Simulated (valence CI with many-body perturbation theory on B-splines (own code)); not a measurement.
The numbers below are computed, except where a source is named.
**Bk⁷⁴⁺: what the settings do**

Level of theory: relativistic CI+MBPT: five valence electrons over a frozen Dirac-Fock core [Ar], a basis of 6 s, 6 p, 5 d, 5 f, 1 g functions for each j, with the one-electron correlation potential Σ1 (screened to all orders), the two-electron term Σ2, the three-electron term Σ3, Breit, model QED; selected single and double excitations, second order for the rest, scaled by the run's own slope (own B-spline code, finite nucleus).

No measured spectrum was set against this ion. As an estimate, large intervals hold to a few tenths of a per cent, small ones and those within an open d or f shell to about a per cent. The list stops below the first excitations out of the core. Only levels of the ground parity were solved; by the run's estimate the other parity begins above the list, which can be wrong where configurations are misplaced.

The reference run has the lowest level (3d3/2^4 3d5/2) J=5/2 and an ionisation energy of 9421.44 eV. Its largest variational space holds 10000 state functions.

Levels are named by their leading jj configuration (3d3/2^4 stands for four electrons in 3d with j = 3/2), which in mixed levels can hold well under half, so a name can repeat and another be missing. Letters in brackets count levels of one name in rising energy.

Changed runs:
A. highest l in the core sums 6 → 3
B. shift of the energy in Σ1 (hartree) 0 → 34.672
C. Davidson tolerance 2e-05 → 0.0003; averaging of valence orbitals over low configurations on → off
D. correlating orbitals by l 3 3 3 3 1 → 2 2 1 1 0; natural orbitals for correlation on → off (bad on purpose)

Excitation energies of the reference run in cm⁻¹, and shifts in cm⁻¹:

```
                      Level  Reference      A        B       C      D
(3d3/2^3 3d5/2^2) J=5/2 [a]    1916340   +474    +2221     +83  -1998
   (3d3/2^3 3d5/2^2) J=11/2    2031520   +968    +2215    +179  -1468
(3d3/2^3 3d5/2^2) J=7/2 [a]    2032800   +476    +2214    +176   -977
(3d3/2^3 3d5/2^2) J=3/2 [a]    2066890   +152    +2216    +159   -417
    (3d3/2^3 3d5/2^2) J=9/2    2111260   +622    +2219     +97   -489
(3d3/2^3 3d5/2^2) J=5/2 [b]    2166650   +161    +2222     -18   +216
(3d3/2^3 3d5/2^2) J=7/2 [b]    2210790   +341    +2218    +154   +438
    (3d3/2^3 3d5/2^2) J=1/2    2238240    -90    +2240    +142  +1042
(3d3/2^3 3d5/2^2) J=3/2 [b]    2447900   -509    +2238     +83  +3199
     Ionisation energy (eV)    9421.44  +0.83  -0.0015  +0.031  -0.68
```

Run times: 5 timed runs behind this took 15 to 21 s of wall time each (median 20 s), on one thread of Arm Neoverse V2. The hosts were shared, so the times are rough.
